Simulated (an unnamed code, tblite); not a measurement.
Species of one formula, C₁₀H₁₄Br₂FeO₄⁻ (sextet), each relaxed with PBE-D4/def2-SVP in the unnamed code.

The xTB rows come from tblite. Correlated methods freeze 37 core orbitals; core or outer-core shells of Br, Fe are correlated, in sets that lack core-valence functions. Single mean-field runs in def2-TZVP are fitted with def2-universal-jkfit.

Other spin states weren't relaxed.

A:

```xyz
31

Br    1.279   -2.135    0.002
Br   -1.287    2.211    0.010
C    -0.220   -0.090   -2.991
C    -1.002   -0.556   -4.209
C     0.991    0.622   -3.184
C     1.811    1.108   -2.136
C     3.086    1.859   -2.486
C     0.210    0.101    3.002
C     1.001    0.531    4.228
C    -0.987   -0.636    3.183
C    -1.814   -1.093    2.126
C    -3.076   -1.872    2.463
Fe   -0.008    0.038    0.005
O    -0.736   -0.390   -1.873
O     1.586    0.978   -0.894
O     0.708    0.451    1.889
O    -1.606   -0.914    0.888
H    -0.527   -0.272   -5.168
H    -1.113   -1.659   -4.165
H    -2.025   -0.130   -4.164
H     1.315    0.811   -4.217
H     3.254    1.949   -3.576
H     3.949    1.340   -2.022
H     3.042    2.872   -2.035
H     0.531    0.224    5.181
H     2.022    0.101    4.165
H     1.118    1.635    4.212
H    -1.297   -0.865    4.212
H    -3.230   -2.004    3.551
H    -3.024   -2.867    1.974
H    -3.951   -1.347    2.027
```

B:

Cartesian coordinates in Å:
```
Br -2.578 3.068 -0.725
Br -4.006 -0.448 -0.605
C 0.896 1.309 0.851
C 2.382 1.566 0.631
C 0.445 0.973 2.156
C -0.917 0.776 2.484
C -1.297 0.497 3.929
C -0.288 -0.294 -2.726
C 0.133 -0.026 -4.163
C 0.380 -1.298 -1.989
C 0.016 -1.674 -0.668
C 0.760 -2.823 0.002
Fe -1.886 0.748 -0.381
O 0.167 1.415 -0.175
O -1.893 0.815 1.671
O -1.244 0.430 -2.304
O -0.890 -1.133 0.027
H 2.981 1.515 1.560
H 2.765 0.819 -0.096
H 2.513 2.562 0.160
H 1.186 0.922 2.966
H -0.431 0.514 4.619
H -1.792 -0.495 3.983
H -2.048 1.244 4.259
H 0.938 -0.701 -4.514
H -0.749 -0.125 -4.827
H 0.474 1.027 -4.242
H 1.185 -1.858 -2.486
H 1.534 -3.282 -0.643
H 0.030 -3.599 0.310
H 1.232 -2.443 0.932
```

Problem. Estimate their order by electronic energy at PBE0-D4/def2-TZVP, counted from the lowest.

Solution. A (0.0) < B (7.8), in kJ/mol.

Problem. Do the other levels pick the same lowest one?

Solution. Not GFN1-xTB, GFN2-xTB, PBE-D4/def2-SVP, RPA@PBE/def2-SVP. Energies above each level's lowest (kJ/mol):

```
              level     A     B
           GFN1-xTB  27.4   0.0
           GFN2-xTB  40.6   0.0
          HF/STO-3G   0.0  16.0
        HF/def2-SVP   0.0  22.1
    PBE-D4/def2-SVP   3.5   0.0
   PBE-D4/def2-TZVP   0.0   0.7
revPBE-D4/def2-TZVP   0.0   1.4
r2SCAN-D4/def2-TZVP   0.0   2.7
   PBE0-D4/def2-SVP   0.0   3.6
  PBE0-D4/def2-TZVP   0.0   7.8
   RPA@PBE/def2-SVP   2.7   0.0
       MP2/def2-SVP   0.0   7.1
```
Point groups (tolerance 0.1 Å): A not assigned, B not assigned. A and B have the same bonds, so they are conformers or stereoisomers.

Time and hardware: 22 timed runs behind this (inputs of 31 atoms), on 1 to 2 threads of AMD EPYC 7R13, plus one NVIDIA H100 GPU for 18 of the runs. Of these: PBE-D4/def2-SVP single point in the unnamed code (2 runs), 4.5 to 4.7 s each on one NVIDIA H100 GPU, with 2 threads; PBE0-D4/def2-SVP single point in the unnamed code (2 runs), 4.9 to 5.5 s each on one NVIDIA H100 GPU, with 2 threads; revPBE-D4/def2-TZVP single point in the unnamed code (2 runs), 5.5 to 6.5 s each on one NVIDIA H100 GPU, with 2 threads; r2SCAN-D4/def2-TZVP single point in the unnamed code (2 runs), 7 to 7.5 s each on one NVIDIA H100 GPU, with 2 threads; PBE0-D4/def2-TZVP single point in the unnamed code (2 runs), 6 to 9.5 s each on one NVIDIA H100 GPU, with 2 threads. The times give a sense of scale, and aren't a controlled comparison. The hosts and some GPUs were shared, and the unnamed code was a development build.
